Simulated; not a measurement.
Reactions of F$_{2}$H$_{4}$OSi$_{2}$, SMILES `O[SiH](F)[SiH2]F`.

Program: an electronic-structure code. Geometries: PBE0-D4/def2-TZVP. ΔE: electronic, gas phase. CCSD(T)/CBS adds triple-zeta CCSD(T) − MP2 to the extrapolated MP2 energy (def2 sets, frozen cores). This one scheme is used for every species. DFT in def2-TZVPP. Open shells (•) are unrestricted, without spin–orbit coupling. def2 core potentials past Kr. For Ge, Sn outer-core shells are correlated without core-valence functions, which leaves a few kJ/mol of doubt a bond. Scalar relativity is left out up to krypton. Each species was taken in one conformer, which may not be the lowest.

```csv
reaction,CCSD(T)/CBS(def2) (eV)
`O[SiH](F)[SiH2]F` → `F[SiH](F)O[SiH3]`,-1.69
`O[SiH](F)[SiH2]F` + `CO[SiH2]N` → `CO[SiH2]N[SiH2]F` + `O[SiH2]F`,-1.06
`O[SiH](F)[SiH2]F` → `[OH]`• + `F[SiH][SiH2]F`•,?
`O[SiH](F)[SiH2]F` + `N#C[SiH](F)Cl` → `N#C[SiH](Cl)[SiH2]F` + `O[SiH](F)F`,-0.41
`O[SiH](F)[SiH2]F` + `FC1CCC1` → `O[SiH](F)[SiH3]` + `F[C@H]1C[C@@H](F)C1`,?
`O[SiH](F)[SiH2]F` + `[OH][GeH3]` → `F[SiH2][O][GeH3]` + `O[SiH2]F`,-1.62
`O[SiH](F)[SiH2]F` + H–F → `O[SiH](F)F` + `F[SiH3]`,?
`O[SiH](F)[SiH2]F` + `[CH3][Sn]([CH3])([CH3])[Cl]` → `C[SiH2][SiH](O)F` + `[CH3][Sn]([CH3])([F])[Cl]`,0.41
`O[SiH](F)[SiH2]F` + HCl → `O[SiH](F)[SiH2]Cl` + H–F,0.23
`O[SiH](F)[SiH2]F` + H₂S → `F[SiH2][SiH](F)S` + H₂O,0.37
```

Fill in the missing values. (Best estimate.)

The program gave: `O[SiH](F)[SiH2]F` → `[OH]`• + `F[SiH][SiH2]F`•: +5.80 eV; `O[SiH](F)[SiH2]F` + `FC1CCC1` → `O[SiH](F)[SiH3]` + `F[C@H]1C[C@@H](F)C1`: +1.93 eV; `O[SiH](F)[SiH2]F` + H–F → `O[SiH](F)F` + `F[SiH3]`: -1.92 eV.

Largest T1 diagnostic: 0.015, for `F[SiH][SiH2]F`•.

Wall times of runs on species here (2 to 14 atoms): PBE0-D4/def2-TZVPP single point (25 runs), 0.15 to 14 s each on 2 to 4 threads, plus one NVIDIA H100 GPU for 2 of the runs; PBE0-D4/def2-TZVP vibrational analysis (21 runs), 0.8 s to 5 min each on 2 to 4 threads, plus one NVIDIA H100 GPU for one of the runs. They ran on various AMD EPYC, Arm Neoverse and Intel Xeon processors (where recorded). Some hosts and some GPUs were shared with other jobs. The program was a development build.
